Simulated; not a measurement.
Species: Rh V. Configuration: [Ar] 3d10 4s1.75 4p6 4d5 4f0.25 (fractional occupations, a model configuration). Calculated with a radial shooting solver on a logarithmic mesh with Libxc functionals: Dirac Kohn-Sham, exchange-only LDA, spin-unpolarised, spherical densities, finite nucleus; open shells are shared between the two j in proportion to 2j + 1; Fermi nuclear charge, rms radius 4.4945 fm.

Radial electron density D(r) = 4 pi r^2 rho(r):

| r (bohr) | D(r) (e/bohr) |
|---|---|
| 0.001983 | 3.556 |
| 0.00229 | 4.541 |
| 0.002645 | 5.773 |
| 0.003055 | 7.304 |
| 0.003556 | 9.305 |
| 0.004107 | 11.62 |
| 0.004743 | 14.41 |
| 0.005477 | 17.71 |
| 0.006326 | 21.54 |
| 0.007306 | 25.90 |
| 0.008437 | 30.72 |
| 0.009744 | 35.88 |
| 0.01125 | 41.19 |
| 0.013 | 46.34 |
| 0.01501 | 50.97 |
| 0.01733 | 54.66 |
| 0.02002 | 57.04 |
| 0.02312 | 57.83 |
| 0.0267 | 57.01 |
| 0.03083 | 54.89 |
| 0.0359 | 52.06 |
| 0.04146 | 49.92 |
| 0.04788 | 49.50 |
| 0.05529 | 51.63 |
| 0.06386 | 56.37 |
| 0.07375 | 62.69 |
| 0.08517 | 68.58 |
| 0.09836 | 71.61 |
| 0.1136 | 70.08 |
| 0.1312 | 64.07 |
| 0.1515 | 55.82 |
| 0.175 | 49.02 |
| 0.2021 | 46.73 |
| 0.2334 | 49.42 |
| 0.2695 | 54.21 |
| 0.3113 | 56.41 |
| 0.3624 | 52.17 |
| 0.4185 | 42.16 |
| 0.4833 | 29.99 |
| 0.5582 | 20.18 |
| 0.6446 | 15.19 |
| 0.7444 | 14.32 |
| 0.8597 | 14.88 |
| 0.9929 | 14.47 |
| 1.147 | 12.28 |
| 1.324 | 8.990 |
| 1.529 | 5.715 |
| 1.766 | 3.189 |
| 2.04 | 1.582 |
| 2.356 | 0.7125 |
| 2.721 | 0.3057 |
| 3.142 | 0.1378 |
| 3.658 | 0.06876 |
| 4.224 | 0.03841 |
| 4.879 | 0.01987 |
| 5.634 | 0.008508 |
| 6.507 | 0.002818 |
| 7.515 | 0.0006859 |
| 8.679 | 0.0001166 |

D(r) has 4 maxima, at r = 0.0231, 0.101, 0.309, 0.895 bohr, and minima at 0.0460, 0.200, 0.721 bohr, inside which lie 2.05, 11.17, 29.18 electrons.

The run behind this needed 0.13 s of wall time on one thread (processor not recorded).
